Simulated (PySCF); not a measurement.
C$_{2}$H$_{2}$F$_{2}$, charge -1, doublet, geometry from GFN2-xTB (a state made from the parent by changing its charge; the spin is typed, not shown lowest) (in this run its highest filled SCF level lies above zero, so its values depend strongly on the basis, on diffuse functions most of all); PBE/6-31G*, TDA in PySCF.

A correct input:

Here is a job for PySCF.
```python
from pyscf import gto, scf, dft, tdscf

mol = gto.Mole()
mol.atom = '''
    C     1.386014   -0.190232   -0.244704
    C     0.087406   -0.007333    0.357351
    F    -0.857850   -1.016434   -0.017975
    F    -0.557620    1.206786   -0.045786
    H     2.070851    0.635785   -0.062272
    H     1.827863   -1.163555   -0.039764
'''
mol.basis = '6-31g*'
mol.charge = -1
mol.spin = 1
mol.verbose = 4
mol.build()

mf = dft.UKS(mol)
mf.xc = 'pbe'
mf.kernel()
td = mf.TDA()
td.nstates = 5
td.kernel()
td.analyze()
```

It converges to -276.69042 Eh.

Edit:
```diff
 '''
-mol.basis = '6-31g*'
+mol.basis = 'sto-3g'
 mol.charge = -1
```

Q: What happens when this is run?

A: A minimal basis was used for excited states. The run ends without an error and gives excitation energies of 4.93, 5.71, 5.98, 6.27, 6.65 eV, where the correct input gives 4.19, 4.52, 4.61, 6.39, 6.67 eV.

Edit:
```diff
 td.nstates = 5
+td.analyze()
 td.kernel()
-td.analyze()
```

Q: What does the program do after this edit?

A: td.analyze() was called ahead of td.kernel(). The run stops with an error: `TypeError: unsupported operand type(s) for *: 'NoneType' and 'float'`.

Edit:
```diff
 mf.kernel()
-td = mf.TDA()
+td = mf.TDDFT_TDA()
 td.nstates = 5
```

Q: What does the program do after this edit?

A: The class name is misspelt. The run stops with an error: `AttributeError: 'UKS' object has no attribute 'TDDFT_TDA'`.
